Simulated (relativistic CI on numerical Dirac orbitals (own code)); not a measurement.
## Energy levels of Mt XCVI

Computed by Dirac-Coulomb-Breit CI, orbitals from a KLI potential per configuration, a model potential for QED, unscaled Slater integrals (own radial code, finite nucleus).

CI space (outside the closed core [Ne]): 3s²3p², 3s²3p3d, 3s3p³, 3s²3d², 3p⁴, 3s3p²3d, 3p²3d², 3s3p3d², 3p³3d, 3s²3d4s, 3s²3p4s, 3s²3d4p, 3s²3p4p, 3s3p3d4s, 3p³4s, 3s²3p4d. Levels of other configurations are missing.

```
No.     Configuration  Term  J  E (10³ cm⁻¹)   %  Next component (%)        jj configuration (%)
 41               3p⁴    ¹S  0       47693.3  25        25 3s²3d² ³P                3d3/2^2 (40)
 42            3s²3d²    ³F  2       48100.8  30       17 3s3p²3d ³F   3s 3p1/2 3p3/2 3d3/2 (50)
 43           3s²3p3d   ³F°  4       48198.2  99                                3p3/2 3d5/2 (99)
 44           3s²3p3d   ¹D°  2       48346.2  45              43 ³P°            3p3/2 3d5/2 (99)
 45   3s3p²(1D)<2D>3d    ³P  0       48443.0  33        32 3s²3d² ³P                3d3/2^2 (52)
 46           3s²3p3d   ³D°  3       48588.3  68              29 ¹F°            3p3/2 3d5/2 (99)
 47           3s²3p3d   ¹P°  1       48747.5  61              28 ³P°            3p3/2 3d5/2 (99)
 48  3s3p<3P°>3d²(3F)   ⁵G°  2       49395.1  35              27 ³F°       3s 3p1/2 3d3/2^2 (77)
 49        3p³(2P°)3d   ³P°  0       49701.5  41      22 3s3p3d² ³P°            3p3/2 3d3/2 (62)
 50  3s3p<1P°>3d²(3F)   ³G°  3       49707.5  22              18 ³F°       3s 3p1/2 3d3/2^2 (77)
 51        3p³(2P°)3d   ³D°  2       49753.2  19      17 3s3p3d² ⁵G°            3p3/2 3d3/2 (57)
 52        3p³(2P°)3d   ³D°  1       49829.0  29              21 ³P°            3p3/2 3d3/2 (79)
 53        3p³(2P°)3d   ³F°  3       49989.4  21              18 ¹F°            3p3/2 3d3/2 (76)
 54  3s3p<1P°>3d²(3F)   ³D°  1       50312.8  32              19 ⁵F°       3s 3p1/2 3d3/2^2 (98)
 55   3s3p²(3P)<4P>3d    ⁵D  4       50337.4  45               35 ⁵F   3s 3p1/2 3p3/2 3d5/2 (99)
 56  3s3p<3P°>3d²(1S)   ³P°  0       50351.2  33              27 ⁵D°       3s 3p1/2 3d3/2^2 (62)
 57           3s3p3d²   ³D°  1       50434.6  22              20 ³P°       3s 3p1/2 3d3/2^2 (81)
 58  3s3p<3P°>3d²(3F)   ³D°  2       50492.8  24              12 ⁵F°       3s 3p1/2 3d3/2^2 (80)
 59   3s3p²(3P)<4P>3d    ³P  2       50619.4  33               17 ⁵P   3s 3p1/2 3p3/2 3d5/2 (96)
 60   3s3p²(1D)<2D>3d    ³G  5       50637.2  65               35 ⁵F  3s 3p1/2 3p3/2 3d5/2 (100)
 61   3s3p²(3P)<4P>3d    ³F  3       50743.5  36               35 ⁵P   3s 3p1/2 3p3/2 3d5/2 (98)
 62   3s3p²(1D)<2D>3d    ³D  3       50877.8  60               12 ³F   3s 3p1/2 3p3/2 3d5/2 (95)
 63   3s3p²(3P)<4P>3d    ³P  1       50931.1  31               30 ³D   3s 3p1/2 3p3/2 3d5/2 (99)
 64   3s3p²(1D)<2D>3d    ³F  4       50943.8  42               32 ¹G   3s 3p1/2 3p3/2 3d5/2 (95)
 65   3s3p²(1D)<2D>3d    ¹D  2       50997.9  34               22 ³P   3s 3p1/2 3p3/2 3d5/2 (97)
 66   3s3p²(3P)<2P>3d    ³D  3       51054.9  34        19 3s²3d² ³F   3s 3p1/2 3p3/2 3d5/2 (80)
 67   3s3p²(3P)<2P>3d    ³F  4       51080.0  53               19 ³G   3s 3p1/2 3p3/2 3d5/2 (82)
 68   3s3p²(1D)<2D>3d    ³P  1       51115.9  25               25 ³D   3s 3p1/2 3p3/2 3d5/2 (80)
 69   3s3p²(3P)<2P>3d    ³P  2       51269.3  20               16 ³D   3s 3p1/2 3p3/2 3d5/2 (68)
 70   3s3p²(3P)<2P>3d    ³F  3       51300.6  29               28 ¹F   3s 3p1/2 3p3/2 3d5/2 (82)
 71   3s3p²(3P)<4P>3d    ³D  1       51308.3  31               26 ¹P   3s 3p1/2 3p3/2 3d5/2 (92)
 72   3s3p²(3P)<4P>3d    ³P  0       51339.6  54               41 ¹S   3s 3p1/2 3p3/2 3d5/2 (97)
 73   3s3p²(3P)<2P>3d    ³D  2       51461.9  32               31 ³P   3s 3p1/2 3p3/2 3d5/2 (99)
 74            3s²3d²    ³F  3       51755.7  56       16 3s3p²3d ³F            3d3/2 3d5/2 (56)
 75            3s²3d²    ¹G  4       51835.6  60               17 ³F            3d3/2 3d5/2 (77)
 76            3s²3d²    ³P  2       51867.9  32               16 ¹D            3d3/2 3d5/2 (63)
 77            3s²3d²    ³P  1       51926.5  72       14 3s3p²3d ³P            3d3/2 3d5/2 (72)
 78    3p²(1S)3d²(3F)    ³F  2       52635.4  41               20 ⁵G        3p1/2^2 3d3/2^2 (99)
 79    3p²(3P)3d²(1S)    ³P  0       53001.7  59               24 ⁵D        3p1/2^2 3d3/2^2 (99)
 80  3s3p<3P°>3d²(3F)   ⁵G°  3       53473.3  31              20 ⁵F°   3s 3p1/2 3d3/2 3d5/2 (96)
 81           3s3p3d²   ³D°  2       53532.1  23              23 ⁵D°   3s 3p1/2 3d3/2 3d5/2 (91)
 82  3s3p<3P°>3d²(1G)   ³G°  4       53557.6  21        17 3p³3d ³F°   3s 3p1/2 3d3/2 3d5/2 (67)
 83  3s3p<3P°>3d²(3P)   ⁵D°  1       53607.4  37              34 ⁵P°   3s 3p1/2 3d3/2 3d5/2 (98)
 84  3s3p<3P°>3d²(3F)   ⁵G°  4       53675.7  22        21 3p³3d ³F°   3s 3p1/2 3d3/2 3d5/2 (59)
 85        3p³(2D°)3d   ³D°  2       53813.9  24              21 ³P°            3p3/2 3d5/2 (71)
 86  3s3p<3P°>3d²(1G)   ³G°  5       53878.6  32              31 ³H°  3s 3p1/2 3d3/2 3d5/2 (100)
 87  3s3p<3P°>3d²(3F)   ³G°  3       53881.9  42              19 ³F°   3s 3p1/2 3d3/2 3d5/2 (99)
 88  3s3p<3P°>3d²(1G)   ³H°  4       53938.3  45              22 ¹G°   3s 3p1/2 3d3/2 3d5/2 (92)
 89        3p³(2P°)3d   ³D°  3       53939.9  26      14 3s3p3d² ³D°            3p3/2 3d5/2 (54)
 90  3s3p<1P°>3d²(3P)   ³D°  2       53984.6  25              24 ¹D°   3s 3p1/2 3d3/2 3d5/2 (98)
 91  3s3p<3P°>3d²(3P)   ³D°  1       54066.8  49              22 ³P°   3s 3p1/2 3d3/2 3d5/2 (98)
 92  3s3p<1P°>3d²(3P)   ³P°  0       54112.1  49              27 ⁵D°   3s 3p1/2 3d3/2 3d5/2 (99)
 93        3p³(4S°)3d   ³D°  1       54119.5  20              19 ¹P°            3p3/2 3d5/2 (65)
 94  3s3p<1P°>3d²(3P)   ³P°  2       54284.1  23              21 ⁵D°  3s 3p1/2 3d3/2 3d5/2 (100)
 95           3s3p3d²   ³F°  3       54293.2  17              16 ⁵D°   3s 3p1/2 3d3/2 3d5/2 (80)
 96  3s3p<3P°>3d²(1G)   ³F°  4       54385.9  41              13 ⁵D°   3s 3p1/2 3d3/2 3d5/2 (81)
 97           3s3p3d²   ³D°  2       54540.0  20              18 ³F°   3s 3p1/2 3d3/2 3d5/2 (82)
 98  3s3p<3P°>3d²(1G)   ³G°  3       54553.0  23              22 ¹F°   3s 3p1/2 3d3/2 3d5/2 (79)
 99  3s3p<3P°>3d²(3P)   ³D°  1       54722.3  19              16 ¹P°   3s 3p1/2 3d3/2 3d5/2 (68)
100            3s²3d²    ³F  4       55407.9  77               22 ¹G                3d5/2^2 (99)
101            3s²3d²    ¹D  2       55552.6  47               45 ³P                3d5/2^2 (99)
102            3s²3d²    ¹S  0       55904.8  62               37 ³P                3d5/2^2 (98)
103    3p²(1S)3d²(3F)    ³F  3       56678.1  34               19 ⁵G    3p1/2^2 3d3/2 3d5/2 (99)
104    3p²(1S)3d²(3P)    ³P  2       56826.2  23               19 ³F    3p1/2^2 3d3/2 3d5/2 (99)
105    3p²(1S)3d²(1G)    ¹G  4       56866.7  27               23 ³F    3p1/2^2 3d3/2 3d5/2 (99)
106    3p²(1S)3d²(3P)    ³P  1       56915.4  38               29 ⁵D    3p1/2^2 3d3/2 3d5/2 (99)
107  3s3p<3P°>3d²(3F)   ⁵D°  4       57618.0  36              25 ³F°      3s 3p1/2 3d5/2^2 (100)
108  3s3p<3P°>3d²(1D)   ³D°  2       57825.4  25              22 ³P°      3s 3p1/2 3d5/2^2 (100)
109  3s3p<1P°>3d²(3F)   ³G°  5       57852.5  42              21 ⁵G°      3s 3p1/2 3d5/2^2 (100)
110           3s3p3d²   ³D°  3       58046.5  31              24 ³F°      3s 3p1/2 3d5/2^2 (100)
```

Energies count from the lowest computed level; ° marks odd parity. Percentages are summed over parent terms; the parents shown are those of the largest component, closed shells are left out there, and <> holds an intermediate term. Filled j subshells are mostly left out of the jj labels.

The mean weight of the leading LS term, summed over parents, in these 70 levels is 37 %, and that of the leading jj configuration (from the same eigenvectors) 85 %, so jj coupling describes them better and the LS labels are nominal.

At this charge energies of transitions that change n are usually good to better than 1 %, and those within a shell (Δn = 0) to a few per cent.

LS names give the leading component of a level, which can be under half, so a name can repeat, a term be missing and a line seem to break the LS rules.

Time and hardware: the calculation behind this took 0.84 s of wall time on one thread (processor not recorded).
